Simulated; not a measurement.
All-electron atom: Ra14+ in [Xe] 4f14 5d5.75 6s0.25 (fractional occupations, a model configuration). Method: Dirac Kohn-Sham, RPBE, spin-unpolarised, spherical densities, point nucleus; open shells are shared between the two j in proportion to 2j + 1; computed with a radial shooting solver on a logarithmic mesh with Libxc functionals.

Radial electron density D(r) = 4 pi r^2 rho(r):

```
   r/bohr * D(r) (the largest magnitude, 167, reaches the edge; | marks zero)
  0.00134 |        *
 0.001547 |          *
 0.001787 |            *
 0.002064 |              *
 0.002384 |                 *
 0.002753 |                    *
 0.003179 |                       *
 0.003672 |                           *
 0.004207 |                              *
 0.004858 |                                 *
  0.00561 |                                     *
 0.006479 |                                       *
 0.007483 |                                         *
 0.008642 |                                           *
 0.009981 |                                           *
  0.01153 |                                          *
  0.01331 |                                         *
  0.01525 |                                       *
  0.01761 |                                      *
  0.02034 |                                      *
  0.02349 |                                       *
  0.02713 |                                          *
  0.03133 |                                               *
  0.03618 |                                                   *
  0.04179 |                                                      *
  0.04826 |                                                      *
  0.05529 |                                                   *
  0.06386 |                                               *
  0.07375 |                                            *
  0.08517 |                                            *
  0.09836 |                                               *
   0.1136 |                                                   *
   0.1312 |                                                    *
   0.1515 |                                               *
    0.175 |                                       *
   0.2005 |                                *
   0.2315 |                               *
   0.2674 |                                  *
   0.3088 |                                    *
   0.3566 |                                  *
   0.4118 |                           *
   0.4756 |                   *
   0.5493 |             *
   0.6344 |          *
   0.7268 |         *
   0.8394 |       *
   0.9694 |     *
    1.119 |  *
    1.293 | *
    1.493 |*
    1.724 *
    1.991 *
      2.3 *
    2.635 *
    3.043 *
```

D(r) has 4 maxima, at r = 0.00951, 0.0449, 0.125, 0.314 bohr, and minima at 0.0192, 0.0793, 0.224 bohr, inside which lie 2.05, 10.93, 30.15 electrons.

The run behind this needed 0.25 s of wall time on one thread of Arm Neoverse N1. The host was shared with other jobs, which can slow a run.
